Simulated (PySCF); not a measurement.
An unknown is described by computed data only.

Formula: CH12SSi4.

| Property | Result |
| --- | --- |
| Valence photoelectron | vertical ionisation energy: 9.24 eV [ΔSCF PBE0/def2-SVPD] |
| UV, strongest line | among the 10 lowest singlet transitions: S7 at 7.21 eV (172 nm, f = 0.045) [TDDFT PBE0/def2-SVPD] |
| 1H NMR | chemical shifts (computed TMS as zero) by class: 4.65 (2 H), 4.51 (3 H), 3.93 (6 H), -0.47 (1 H) ppm [GIAO B3LYP/pcSseg-1] |
| 13C NMR | chemical shifts (computed TMS as zero) by class: -19.1 (1 C) ppm [GIAO B3LYP/pcSseg-1] |
| Triplet | lowest triplet excitation (Tamm–Dancoff): 5.47 eV [TDA PBE0/def2-SVPD] |
| Dipole | 0.63 D [PBE0/def2-SVPD] |
| UV, first state | lowest singlet excitation: 5.84 eV (212 nm, f = 0.021) [TDDFT PBE0/def2-SVPD] |
| NMR, other nuclei | isotropic shieldings of nuclei other than C and H, by class: 352 (1 Si), 389 (1 Si), 405 (2 Si), 812 (1 S) ppm [GIAO B3LYP/pcSseg-1] |
| Polarisability | 144.8 au [PBE0/def2-SVPD] |
| Rotational structure | rotational constants A, B, C: 2.184, 0.597, 0.523 GHz [PBE0-D3(BJ)/def2-SVP] |

Gas-phase values; electronic properties from PySCF, density fitting. Levels stand in brackets. Geometry: PBE0-D3(BJ)/def2-SVP, one conformer, isolated molecule. Each NMR value is the plain mean over a class of atoms that symmetry, rotation or inversion makes alike.

Q: Give a SMILES that accounts for the data.

A: Numbering: `[SiH3:1][S:2][SiH2:3][CH:4]([SiH3:5])[SiH3:6]`. Its formula, CH12SSi4, gives 0 degrees of unsaturation, so no ring and no π bond. The one carbon: sp3 carbon bound to silicon [C4] (-19.1 ppm). Hydrogen classes from least to most shielded: 2 H on an SiH2 silicon, Si3 (4.65 ppm, a mean of values up to 0.6 ppm apart in this geometry), 3 H on an SiH3 silicon, Si1 (4.51 ppm), 6 H on 2 SiH3 silicons, Si5/Si6 (3.93 ppm, a mean of values up to 0.6 ppm apart in this geometry), 1 H on an sp3 carbon bound to silicon, C4 (-0.47 ppm). The other shieldings belong to: 352 ppm, SiH2 silicon [Si3]; 389 ppm, SiH3 silicon [Si1]; 405 ppm, SiH3 silicon [Si5/Si6]; 812 ppm, sulfur bonded to 2 Si [S2]. S1 is mainly HOMO→LUMO (weight 0.93); the largest Löwdin shares of the orbital it empties are 0.67 on the sulfur bonded to 2 Si, 0.10 on an SiH3 silicon and 0.08 on the SiH2 silicon, of the orbital it fills 0.22 on the sulfur bonded to 2 Si, 0.19 on an SiH3 silicon, 0.14 on the SiH2 silicon and 0.06 on an SiH3 silicon. The optimised geometry has point group C1 and is an asymmetric top. Structure: `[SiH3]S[SiH2]C([SiH3])[SiH3]`. The assignments are read from this structure; whether some other isomer fits the data as well wasn't checked.

The values belong to the conformer `[SiH3:1][S:2][SiH2:3][CH:4]([SiH3:5])[SiH3:6]`: Si1–S2–Si3–C4 -146°, S2–Si3–C4–Si5 169°.

Wall-clock times with 18 atoms in the input: B3LYP/pcSseg-1 NMR shielding, 28 s; TDDFT PBE0/def2-SVPD, 1.7 min; PBE0-D3(BJ)/def2-SVP geometry optimisation, 5.6 min. They ran on one thread of Arm Neoverse V1. Each time covers all that its run computed. The hosts were shared, so the times are rough.
